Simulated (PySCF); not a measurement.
Al(Me)2(OH)(OH2) (C₂H₉AlO₂), SMILES O.[CH3][Al]([CH3])[OH] (of its parts, which are bonded in the computed structure), neutral, multiplicity 1.

Coordinates come from a B3LYP-D3(BJ)/def2-SVP optimisation. The structure was generated by enumeration; whether it is a known compound was not checked. One conformer was computed; it need not be the lowest.

Vertical ionisation energy (IE) and electron affinity (EA) in eV. Rows of orbital energies are one-electron estimates. Where ΔSCF, EOM or ADC give a negative EA the extra electron is unbound and the value depends on the basis.

| level | IE | EA |
|---|---|---|
| −ε(HOMO), −ε(LUMO), r2SCAN/def2-TZVP (PySCF) | 6.02 | 0.03 |
| −ε(HOMO), −ε(LUMO), PBE/def2-TZVP (PySCF) | 5.76 | 0.71 |
